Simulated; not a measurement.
ClH₃NO₂V, SMILES `[NH]=[V]([OH])([OH])[Cl]`. Total charge 0; spin multiplicity 1.

```xyz
8

N    -0.071    1.124   -0.989
V     0.017   -0.219   -0.128
O     1.651   -0.252    0.551
O    -1.193   -0.202    1.145
Cl   -0.307   -1.926   -1.432
H    -0.077    1.905   -1.632
H     1.792   -0.948    1.205
H    -1.812    0.519    1.280
```

(1) List the harmonic frequencies (cm⁻¹, unscaled) at PBE0-D4/def2-TZVP. (Best estimate.)

(2) Is this a minimum?

(3) Give the ideal-gas thermochemistry at 298.15 K and 1 bar (rigid rotor, harmonic oscillator; point group C1, symmetry number 1).

## Answers

(1) Computed: 165, 183, 216, 255, 271, 348, 406, 422, 451, 490, 685, 723, 756, 814, 1110, 3623, 3821, 3900.

(2) Yes, all 18 modes are real.

(3) Zero-point energy 111.5 kJ/mol; H(298) − E = 133.3 kJ/mol; entropy 350.0 J/(mol·K), of which translation 170.1, rotation 114.4, vibration 65.5; G(298) − E = 29.0 kJ/mol.

Wall times of runs on this molecule (8 atoms): PBE0-D4/def2-TZVP relaxation, 23 s; PBE0-D4/def2-TZVP vibrational analysis, 94 s. They ran on 4 threads of Intel Xeon Platinum 8488C. The hosts were shared, so the times are rough. The program was a development build.
